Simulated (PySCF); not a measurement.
PySCF input file for B(F)3(NH3) (BF₃H₃N), SMILES B(F)(F)F.N (of its parts, which are bonded in the computed structure), neutral, multiplicity 1, TDA-ωB97X/def2-SVPD. Geometry optimised at PBE0-D3(BJ)/def2-SVP. The isomer is the one that the SMILES or the coordinates give; other isomers of the formula were not compared.

```python
import numpy as np
from pyscf import gto, scf, dft, tdscf

mol = gto.M(
    atom='''
    B     0.00000000   -0.00000000    0.21408700
    F     1.14859746    0.66314305    0.54121414
    F    -0.00000001   -1.32628610    0.54121417
    F    -1.14859745    0.66314306    0.54121414
    N    -0.00000000   -0.00000001   -1.46241844
    H    -0.82932207   -0.47880933   -1.81542932
    H     0.82932206   -0.47880934   -1.81542932
    H     0.00000000    0.95761862   -1.81542934
    ''',
    basis='def2-SVPD',
    charge=0,
    spin=0,
    symmetry=True,
    max_memory=1600,
    verbose=4,
)
mf = dft.RKS(mol, xc='wb97x').density_fit(auxbasis='def2-universal-jkfit')
mf.grids.level = 3
mf.conv_tol = 1e-9
mf.max_cycle = 100
mf.kernel()
mf.grids = dft.Grids(mol).set(level=1).build(with_non0tab=True)  # coarser grid for the response kernel
td = tdscf.TDA(mf)
td.singlet = True
td.nstates = 10
td.conv_tol = 1e-4
td.positive_eig_threshold = 1e-6
td.kernel(x0=td.get_init_guess(mf, 15))
td.analyze()
tt = tdscf.TDA(mf)
tt.singlet = False
tt.nstates = 4
tt.conv_tol = 1e-4
tt.positive_eig_threshold = 1e-6
tt.kernel(x0=tt.get_init_guess(mf, 9))
tt.analyze(verbose=3)
```

Log of the run:

```
PySCF version 2.14.0

[INPUT] verbose = 4
[INPUT] num. atoms = 8
[INPUT] num. electrons = 42
[INPUT] charge = 0
[INPUT] spin (= nelec alpha-beta = 2S) = 0
[INPUT] symmetry True subgroup None
[INPUT] Mole.unit = angstrom
[INPUT] Symbol           X                Y                Z      unit          X                Y                Z       unit  Magmom
[INPUT]  1 B      0.000000000000   0.000000000000   0.214087000000 AA    0.000000000000   0.000000000000   0.404565796830 Bohr   0.0
[INPUT]  2 F      1.148597460000   0.663143050000   0.541214140000 AA    2.170534626771   1.253158745909   1.022746499342 Bohr   0.0
[INPUT]  3 F     -0.000000010000  -1.326286100000   0.541214170000 AA   -0.000000018897  -2.506317491818   1.022746556034 Bohr   0.0
[INPUT]  4 F     -1.148597450000   0.663143060000   0.541214140000 AA   -2.170534607874   1.253158764806   1.022746499342 Bohr   0.0
[INPUT]  5 N      0.000000000000  -0.000000010000  -1.462418440000 AA    0.000000000000  -0.000000018897  -2.763570331114 Bohr   0.0
[INPUT]  6 H     -0.829322070000  -0.478809330000  -1.815429320000 AA   -1.567191581357  -0.904818499586  -3.430664213305 Bohr   0.0
[INPUT]  7 H      0.829322060000  -0.478809340000  -1.815429320000 AA    1.567191562460  -0.904818518484  -3.430664213305 Bohr   0.0
[INPUT]  8 H      0.000000000000   0.957618620000  -1.815429340000 AA    0.000000000000   1.809636923584  -3.430664251100 Bohr   0.0

nuclear repulsion = 191.512745259947
point group symmetry = C3v, use subgroup Cs
symmetry origin: [-4.49934878e-10 -1.34980433e-09 -4.49934735e-10]
symmetry axis x: [-5.14749816e-09  1.00000000e+00  1.71972785e-08]
symmetry axis y: [ 2.30579974e-09 -1.71972784e-08  1.00000000e+00]
symmetry axis z: [ 1.00000000e+00  5.14749820e-09 -2.30579965e-09]
num. orbitals of irrep A' = 81
num. orbitals of irrep A" = 52
number of shells = 55
number of NR pGTOs = 189
number of NR cGTOs = 133
basis = def2-SVPD
ecp = {}


[settings echo left out]
init E= -381.160512589895
HOMO (A') = -0.424916306754839  LUMO (A') = 0.0350839704528081  gap/eV = 12.51725
cycle= 1 E= -380.680129693445  delta_E= 0.48  |g|= 0.813  |ddm|= 3.58
HOMO (A") = -0.365622567296459  LUMO (A') = 0.037017135088365  gap/eV = 10.95638
cycle= 2 E= -380.706137576919  delta_E= -0.026  |g|= 0.824  |ddm|=  1.6
HOMO (A") = -0.475759018752537  LUMO (A') = 0.0506779934690713  gap/eV = 14.32508
cycle= 3 E= -380.804793045012  delta_E= -0.0987  |g|= 0.0382  |ddm|= 0.517
HOMO (A") = -0.475322838344325  LUMO (A') = 0.056980461184382  gap/eV = 14.48471
cycle= 4 E= -380.805152670523  delta_E= -0.00036  |g|= 0.0137  |ddm|= 0.099
HOMO (A") = -0.476591649740928  LUMO (A') = 0.0581883768138178  gap/eV = 14.55211
cycle= 5 E= -380.805191821691  delta_E= -3.92e-05  |g|= 0.00575  |ddm|= 0.0306
HOMO (A") = -0.476725453778557  LUMO (A') = 0.0578298792370542  gap/eV = 14.54599
cycle= 6 E= -380.80519846284  delta_E= -6.64e-06  |g|= 0.000619  |ddm|= 0.00701
HOMO (A") = -0.476568371769495  LUMO (A') = 0.0577931085677887  gap/eV = 14.54072
cycle= 7 E= -380.805198594738  delta_E= -1.32e-07  |g|= 0.000168  |ddm|= 0.00194
HOMO (A") = -0.476597769900148  LUMO (A') = 0.0577918900015324  gap/eV = 14.54148
cycle= 8 E= -380.805198603729  delta_E= -8.99e-09  |g|= 3.08e-05  |ddm|= 0.000477
HOMO (A") = -0.476595236704022  LUMO (A') = 0.0577915413298489  gap/eV = 14.54140
cycle= 9 E= -380.805198604342  delta_E= -6.13e-10  |g|= 5.43e-06  |ddm|= 0.00012
HOMO (A") = -0.476596106668143  LUMO (A') = 0.0577913098347178  gap/eV = 14.54142
Extra cycle  E= -380.805198604365  delta_E= -2.27e-11  |g|= 2.27e-06  |ddm|= 2.1e-05
converged SCF energy = -380.805198604365
tot grids = 33616
Overwritten attributes  positive_eig_threshold  of <class 'pyscf.tdscf.rks.TDA'>


******** <class 'pyscf.tdscf.rks.TDA'> for <class 'pyscf.df.df_jk.DFSymAdaptedRKS'> ********
nstates = 10 singlet
deg_eia_thresh = 1.000e-03
wfnsym = None
conv_tol = 0.0001
eigh lindep = 1e-12
eigh level_shift = 0
eigh max_cycle = 100


Excitation energies (eV)
[ 9.67266081 10.05948043 10.61141375 10.61149222 11.22563711 11.22573852
 11.66202912 11.66204402 11.8988526  11.96468614]

** Singlet excitation energies and oscillator strengths **
Excited State   1:   A'      9.67266 eV    128.18 nm  f=0.1088
      20 -> 22        0.68664
Excited State   2:   A"     10.05948 eV    123.25 nm  f=0.0000
      21 -> 22       -0.67244
      21 -> 23        0.13867
Excited State   3:   A'     10.61141 eV    116.84 nm  f=0.0136
      18 -> 22        0.66228
      18 -> 23       -0.13002
Excited State   4:   A"     10.61149 eV    116.84 nm  f=0.0136
      19 -> 22        0.66229
      19 -> 23       -0.13015
Excited State   5:   A"     11.22564 eV    110.45 nm  f=0.0211
      17 -> 22        0.61266
      17 -> 23       -0.14213
      20 -> 25        0.18429
      21 -> 24        0.16471
Excited State   6:   A'     11.22574 eV    110.45 nm  f=0.0211
      16 -> 22       -0.61261
      16 -> 23        0.14215
      20 -> 24        0.18450
      21 -> 25       -0.16467
Excited State   7:   A'     11.66203 eV    106.31 nm  f=0.0435
      16 -> 22        0.14693
      20 -> 24        0.63656
      20 -> 26        0.14100
Excited State   8:   A"     11.66204 eV    106.31 nm  f=0.0435
      17 -> 22       -0.14671
      20 -> 25        0.63661
      20 -> 27        0.14093
Excited State   9:   A"     11.89885 eV    104.20 nm  f=0.0000
      21 -> 22        0.14575
      21 -> 23        0.65027
      21 -> 28       -0.12218
Excited State  10:   A'     11.96469 eV    103.63 nm  f=0.0022
      13 -> 22        0.15175
      18 -> 26       -0.12906
      19 -> 27       -0.12899
      20 -> 23       -0.61802

** Transition electric dipole moments (AU) **
state          X           Y           Z        Dip. S.      Osc.
  1        -0.0000     -0.0001     -0.6774      0.4589      0.1088
  2        -0.0000     -0.0000      0.0000      0.0000      0.0000
  3        -0.0000     -0.2284      0.0000      0.0522      0.0136
  4         0.2285      0.0000     -0.0000      0.0522      0.0136
  5        -0.2771      0.0000     -0.0000      0.0768      0.0211
  6         0.0000      0.2771     -0.0001      0.0768      0.0211
  7         0.0000     -0.3901     -0.0001      0.1522      0.0435
  8         0.3901      0.0000     -0.0000      0.1522      0.0435
  9         0.0001     -0.0000     -0.0000      0.0000      0.0000
 10         0.0000     -0.0002     -0.0865      0.0075      0.0022

** Transition velocity dipole moments (imaginary part, AU) **
state          X           Y           Z        Dip. S.      Osc.
  1        -0.0000     -0.0000     -0.2518      0.0634      0.1189
  2        -0.0000      0.0000     -0.0000      0.0000      0.0000
  3         0.0000     -0.0859      0.0000      0.0074      0.0126
  4         0.0859      0.0000     -0.0000      0.0074      0.0126
  5        -0.1141     -0.0000     -0.0000      0.0130      0.0210
  6        -0.0000      0.1141     -0.0001      0.0130      0.0210
  7         0.0000     -0.1034     -0.0001      0.0107      0.0166
  8         0.1034     -0.0000      0.0000      0.0107      0.0166
  9         0.0000      0.0000     -0.0000      0.0000      0.0000
 10         0.0000     -0.0001     -0.0367      0.0013      0.0020

** Transition magnetic dipole moments (imaginary part, AU) **
state          X           Y           Z
  1        -0.0002     -0.0000      0.0000
  2         0.0000     -0.0001     -0.7047
  3        -0.8542      0.0000      0.0000
  4         0.0000     -0.8539     -0.0001
  5        -0.0000     -0.1553     -0.0001
  6        -0.1551      0.0000     -0.0000
  7         0.1217     -0.0000      0.0000
  8         0.0000      0.1218      0.0001
  9         0.0000     -0.0001     -0.6538
 10        -0.0002      0.0000      0.0000


******** <class 'pyscf.tdscf.rks.TDA'> for <class 'pyscf.df.df_jk.DFSymAdaptedRKS'> ********
nstates = 4 triplet
deg_eia_thresh = 1.000e-03
wfnsym = None
conv_tol = 0.0001
eigh lindep = 1e-12
eigh level_shift = 0
eigh max_cycle = 100


Excitation energies (eV)
[ 9.37925328 10.01657822 10.55672216 10.55709853]

** Triplet excitation energies and oscillator strengths **
Excited State   1:   A'      9.37925 eV    132.19 nm  f=0.0000
Excited State   2:   A"     10.01658 eV    123.78 nm  f=0.0000
Excited State   3:   A'     10.55672 eV    117.45 nm  f=0.0000
Excited State   4:   A"     10.55710 eV    117.44 nm  f=0.0000
```

The run converged.
